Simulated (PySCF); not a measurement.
A structure optimised at PBE0-D3(BJ)/def2-SVP, used in a PySCF frequency run:

```
C
C 1 1.3456
O 2 1.3691 1 99.03
H 2 1.0930 1 139.73 3 -179.58
C 3 1.4525 2 86.99 4 -179.93
H 5 1.1012 3 110.71 2 -118.81
H 5 1.1014 6 110.45 3 122.97
C 1 1.4812 2 139.05 4 3.26
H 8 1.1017 1 112.54 2 -132.68
H 8 1.1037 9 108.38 1 -120.71
C 8 1.5146 9 108.04 10 -116.58
O 11 1.1997 8 124.69 9 -2.73
H 11 1.1226 12 121.44 8 178.26
```
Charge 0, spin multiplicity 1.

### Question
Write its SMILES and formula.

### Answer
O=CCC1=COC1, C5H6O2

### Question
What are its rotational constants (standard atomic weights)?

### Answer
7.9044, 1.4358, 1.3259 GHz
